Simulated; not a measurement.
Two structures of CH₆Cl₂OSi, closed shell, reached by relaxing down either side of one saddle point (PBE0-D4/def2-TZVP). Energies are electronic, without zero-point energy. Program: an electronic-structure code. Basis: def2-TZVPP and def2-QZVPP. Cores are frozen in the correlated methods. Extrapolation: Hartree–Fock as exp(−7.88 √X), correlation as X^−2.97. First:

Si1  (-0.714, -0.389, -1.965)
Cl2  (1.253, 0.156, -2.186)
H3  (-1.276, -0.472, -3.329)
H4  (-0.798, -1.664, -1.239)
Cl5  (-1.748, 1.067, -0.976)
H6  (1.429, -0.486, 0.501)
O7  (0.584, -0.633, 0.935)
C8  (0.376, 0.402, 1.871)
H9  (-0.607, 0.241, 2.313)
H10  (0.380, 1.392, 1.401)
H11  (1.122, 0.385, 2.674)
(Å)

Second:

```xyz
11
angstrom
Si -1.1767 -0.2820 -0.9281
Cl 3.1402 -0.2732 -1.0434
H -0.7547 -0.7004 -2.2760
H -2.0895 -1.2362 -0.2598
Cl -2.1700 1.5055 -1.0464
H 1.8822 -0.2110 -0.7182
O 0.2027 -0.1146 -0.0561
C 0.2274 0.2574 1.3154
H -0.4236 -0.3935 1.9063
H -0.0905 1.2956 1.4363
H 1.2526 0.1521 1.6701
```

(1) Which bonds change from the first to the second?

(2) Give the saddle point's structure and its height above each. (An estimate is asked for; the value comes from the calculation.)

T1 diagnostic: at most 0.011.

Results:

(1) SiH₂Cl₂ ([Cl][SiH2][Cl]) + CH₄O ([CH3][OH]) → CH₅ClOSi ([CH3][O][SiH2][Cl]) + HCl; bonds formed: Si1–O7, Cl2–H6; bonds broken: Si1–Cl2, H6–O7.

(2) Computed: 19.10 kcal/mol above the first and 22.87 kcal/mol above the second (CCSD(T) at an estimated basis limit (MP2 extrapolated from triple and quadruple zeta, plus CCSD(T) − MP2 in triple zeta)).
Si1  (-0.644, -0.260, -1.133)
Cl2  (1.668, 0.392, -1.969)
H3  (-0.551, -1.236, -2.228)
H4  (-1.758, -0.746, -0.265)
Cl5  (-1.317, 1.632, -1.523)
H6  (1.359, -0.039, -0.273)
O7  (0.516, -0.401, 0.229)
C8  (0.236, 0.084, 1.553)
H9  (-0.772, -0.235, 1.810)
H10  (0.305, 1.172, 1.571)
H11  (0.959, -0.364, 2.230)
(Å)

The step is the kind of ligand exchange by which a precursor binds to a hydroxyl group, or is hydrolysed, in atomic layer deposition of oxides.

Labels in which every atom is bracketed show which atoms are joined, not bond orders.

For scale, one of the runs: CCSD(T)/def2-TZVPP, 272 basis functions, launched by `dft run in.yaml --threads 8 --pin off --events-out ev --progress --plain --max-ram 19148MiB`. Time: 2.1 min of wall clock on 8 CPU threads of an Arm Neoverse V2; the host was shared. Peak host memory: 6.9 GiB.
